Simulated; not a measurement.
Relaxation of C₂H₃FSi (7 atoms, charge 0, multiplicity 1), to a largest force component of 0.02 eV/Å in at most 50 steps.

These are results of RKS CAM-B3LYP-D4/def2-SVP, not measurements.

```xyz
7
Properties=species:S:1:pos:R:3:forces:R:3
F -1.884 -1.190 0.034 -0.15 -1.20 1.20
Si -0.769 -0.159 -0.516 -1.78 0.05 -4.17
C 0.356 0.697 0.679 2.02 0.68 2.02
C 0.985 -0.316 0.055 -1.57 0.45 -0.01
H -0.187 1.613 0.911 -3.06 0.34 -2.61
H 0.621 1.420 1.430 3.97 -0.34 3.00
H 1.969 -0.749 0.096 0.56 0.01 0.58
```

Where does it end, and by what steps?

It converged. After 17 steps the energy has fallen by 4.460 eV; F1 moved furthest, 1.30 Å. Parted: Si2–C3 (1.85 → 2.76 Å).

| step | energy less start (eV) | largest force component (eV/Å) | accepted |
| --- | --- | --- | --- |
| 0 | 0.0000 | 4.170 | yes |
| 1 | -1.5750 | 3.995 | yes |
| 2 | -3.1029 | 3.383 | yes |
| 3 | -3.9278 | 1.328 | yes |
| 4 | -4.1041 | 1.834 | yes |
| 5 | -4.1309 | 1.571 | yes |
| 6 | -4.2447 | 0.363 | yes |
| 7 | -4.3037 | 0.770 | yes |
| 8 | -4.3410 | 0.888 | yes |
| 9 | -4.3902 | 0.374 | yes |
| 10 | -4.4330 | 0.143 | yes |
| 11 | -4.4356 | 0.233 | yes |
| 12 | -4.4473 | 0.599 | yes |
| 13 | -4.4551 | 0.339 | yes |
| 14 | -4.4570 | 0.191 | yes |
| 15 | -4.4595 | 0.026 | yes |
| 16 | -4.4592 | 0.076 | no |
| 17 | -4.4596 | 0.011 | yes |

```xyz
7
Properties=species:S:1:pos:R:3
F -1.195 -1.917 -0.797
Si -1.301 -0.322 -0.439
C 0.637 1.146 0.862
C 0.360 -0.083 0.406
H -0.079 1.971 0.742
H 1.572 1.403 1.372
H 1.098 -0.884 0.543
```

Run time: 25 s on 2 threads of AMD EPYC 7B13 (Zen 3) (shared host), peak memory 0.21 GiB.
